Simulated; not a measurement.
Correlation energies from several functionals, in hartree. Species: Hs2+ [Rn] 5f14 6d5 7s1; Au [Xe] 4f14 5d10 6s1; Rn [Rn]; Mg9+ [He] 2s1; Sc17+ [He] 2s2. Method: non-relativistic Kohn-Sham, exchange-only PBE, spin-polarised, spherical densities, point nucleus; computed with a radial shooting solver on a logarithmic mesh with Libxc functionals. Every spin shell is full or empty, so the densities are truly spherical. Functionals are evaluated on that one density, not self-consistently.

[
 {"functional": "PW92", "Hs2+": "-11.557", "Au": "-8.2013", "Rn": "-8.9884", "Mg9+": "-0.25510", "Sc17+": "-0.41983"},
 {"functional": "PBE", "Hs2+": "-6.9894", "Au": "-4.8294", "Rn": "-5.3197", "Mg9+": "-0.058258", "Sc17+": "-0.10964"},
 {"functional": "P86", "Hs2+": "-7.8080", "Au": "-5.4260", "Rn": "-5.9793", "Mg9+": "-0.093946", "Sc17+": "-0.21607"},
 {"functional": "AM05", "Hs2+": "-10.968", "Au": "-7.7262", "Rn": "-8.4779", "Mg9+": "-0.22339", "Sc17+": "-0.36853"},
 {"functional": "OP (B88)", "Hs2+": "-5.8054", "Au": "-4.1957", "Rn": "-4.5763", "Mg9+": "-0.084203", "Sc17+": "-0.16079"},
 {"functional": "TPSS", "Hs2+": "-6.9787", "Au": "-4.8262", "Rn": "-5.3176", "Mg9+": "-0.056527", "Sc17+": "-0.11184"},
 {"functional": "SCAN", "Hs2+": "-7.0453", "Au": "-4.8719", "Rn": "-5.3434", "Mg9+": "-0.059278", "Sc17+": "-0.11644"},
 {"functional": "B95", "Hs2+": "-8.7513", "Au": "-5.9779", "Rn": "-6.6030", "Mg9+": "-0.091556", "Sc17+": "-0.18270"}
]

Cost: 5 timed runs behind this took 0.08 to 0.38 s of wall time each (median 0.31 s), on one thread (processor not recorded).
